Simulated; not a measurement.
`[SiH3]S` + `C#[C][Ge]([F])([F])[F]` → `C#C[SiH2]S` + `[F][GeH]([F])[F]`  (redistribution)

Computed with an electronic-structure code on PBE0-D4/def2-TZVP structures; ΔE is electronic, products minus reactants. CCSD(T)/CBS is the MP2 limit (def2-TZVPP, def2-QZVPP) plus CCSD(T) − MP2 in def2-TZVPP, frozen cores. For Ge outer-core shells are correlated without core-valence functions, which leaves a few kJ/mol of doubt a bond. Scalar relativity is left out up to krypton. Each species was taken in one conformer, which may not be the lowest.

```csv
species,MP2/CBS(def2) energy (Eh)
`[SiH3]S`,-689.21850
`C#[C][Ge]([F])([F])[F]`,-2452.20490
`C#C[SiH2]S`,-765.25962
`[F][GeH]([F])[F]`,-2376.17466
```

(1) Work out ΔE.

Largest T1 diagnostic among the species: 0.013.

Answers

(1) ΔE = (-765.25962) + (-2376.17466) − (-689.21850) − (-2452.20490) = -0.01088 Eh = -28.6 kJ/mol. CCSD(T)/CBS gives -24.9 kJ/mol.

From BLYP to BHLYP (50 % exact exchange), in def2-TZVPP and without D4, ΔE moves by +3.9 kJ/mol. At CCSD(T), def2-SVP lies +8.7 kJ/mol from the extrapolated value and def2-TZVPP +6.4 kJ/mol.

Wall times of runs on species here (5 to 8 atoms): PBE0-D4/def2-TZVPP single point (4 runs), 1.6 to 3.2 s each; PBE0-D4/def2-TZVP vibrational analysis (4 runs), 28 s to 2 min each. They ran on 2 to 4 threads of AMD EPYC 7R13 or Arm Neoverse V1 (where recorded). Some hosts were shared, and the program was a development build.
